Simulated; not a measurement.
`O=C[Te][SiH3]` + `OBO` → `O=CB(O)O` + `[SiH3][TeH]`  (formal exchange of groups at a C–Te bond)

Computed with an electronic-structure code on PBE0-D4/def2-TZVP structures; ΔE is electronic, products minus reactants. CBS: MP2 limit from def2 TZ/QZ plus the TZ coupled-cluster correction, frozen cores. This one scheme is used for every species. Functionals use def2-TZVPP. def2 core potentials past Kr. For Te outer-core shells are correlated without core-valence functions, which leaves a few kJ/mol of doubt a bond. One conformer a species, not always the lowest.

`O=C[Te][SiH3]`:

Cartesian coordinates in Å:
```
O -1.214 -2.325 1.622
C -0.836 -1.423 0.952
Te 1.164 -0.611 1.069
Si 0.683 1.077 -0.700
H -1.461 -0.901 0.200
H -0.735 0.832 -1.085
H 1.566 0.892 -1.876
H 0.834 2.459 -0.182
```

`OBO`:

Cartesian coordinates in Å:
```
O -0.105 0.692 -0.840
B 0.265 -0.084 0.218
O -0.638 -0.929 0.769
H 0.601 1.255 -1.160
H 1.369 -0.048 0.683
H -1.493 -0.887 0.328
```

`O=CB(O)O`:

Z-matrix (Å, degrees):
```
C
B 1 1.606
O 1 1.212 2 119.0
H 1 1.111 2 121.6 3 180.0
O 2 1.351 1 117.5 3 0.0
O 2 1.352 1 119.6 3 -180.0
H 5 0.966 2 109.6 1 0.0
H 6 0.962 2 113.2 1 180.0
```

`[SiH3][TeH]`:

Z-matrix (Å, degrees):
```
Si
Te 1 2.494
H 1 1.484 2 111.4
H 1 1.484 2 111.4 3 122.4
H 1 1.484 2 104.9 3 -118.8
H 2 1.658 1 91.7 3 -60.9
```

(1) Is it downhill or uphill in electronic energy at CCSD(T)/CBS, and by how much? (Estimate.)

(2) What do these levels give: PBE0-D4, r2SCAN, PBE0, MP2/def2-QZVPP, SCS-MP2/def2-QZVPP, MP2/CBS(def2)? (Estimate.)

Largest T1 diagnostic among the species: 0.016.

Answers

(1) The program gave: Downhill: ΔE = -5.8 kJ/mol.

(2) The calculation gave: PBE0-D4 -2.2, r2SCAN 7.3, PBE0 -3.6, MP2/def2-QZVPP 1.4, SCS-MP2/def2-QZVPP -4.9, MP2/CBS(def2) 2.9 kJ/mol.

From PBE to PBE0 (25 % exact exchange), in def2-TZVPP and without D4, ΔE moves by −14.7 kJ/mol. In def2-TZVPP, CCSD(T) changes the Hartree–Fock value by +21.5 kJ/mol (the triples alone add +7.6 kJ/mol) and MP2 changes it by +30.3 kJ/mol.

Wall-clock times of runs on species here (6 to 8 atoms): PBE0-D4/def2-TZVPP single point (4 runs), 1.8 to 4.9 s each on 2 to 4 threads; PBE0-D4/def2-TZVP relaxation (4 runs), 12 to 25 s each on 2 to 4 threads; CCSD(T)/def2-QZVPP single point, 23 s on one NVIDIA H100 GPU, with 2 threads; PBE0-D4/def2-TZVP vibrational analysis (2 runs), 53 to 63 s each on 2 threads. They ran on various AMD EPYC, Arm Neoverse and Intel Xeon processors (where recorded). Some hosts and some GPUs were shared with other jobs. The program was a development build.
